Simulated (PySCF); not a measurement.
C4H3FSi, singlet, geometry from GFN2-xTB.

PySCF was given this input:
```python
from pyscf import gto, scf, dft

mol = gto.M(
    atom='''
Si   -0.042182   -0.492297    0.422031
F    -0.035712   -1.751307   -0.586894
C    -1.480568    0.573218   -0.032997
C    -2.419684    1.266578   -0.317845
C     1.515118    0.457159    0.131042
C     2.530360    1.074804   -0.046790
H    -0.137379   -1.060829    1.758283
H    -3.241552    1.871127   -0.574942
H     3.419529    1.613065   -0.210193
''',
    basis='sto-3g',
    charge=0,
    spin=0,
    verbose=4,
    max_memory=1800,
)

mf = dft.RKS(mol)
mf.xc = 'r2scan'
mf = mf.density_fit(auxbasis='def2-universal-jkfit')
mf.kernel()
```

What does this run give for the total energy, HOMO energy, dipole moment, HOMO-LUMO gap, number of basis functions, nuclear repulsion energy?


```
Quantity                         Result
-------------------------  ------------
total energy               -536.6152 Eh
HOMO energy                    -4.31 eV
dipole moment                    0.63 D
HOMO-LUMO gap                   7.06 eV
number of basis functions            37
nuclear repulsion energy    233.2873 Eh
```
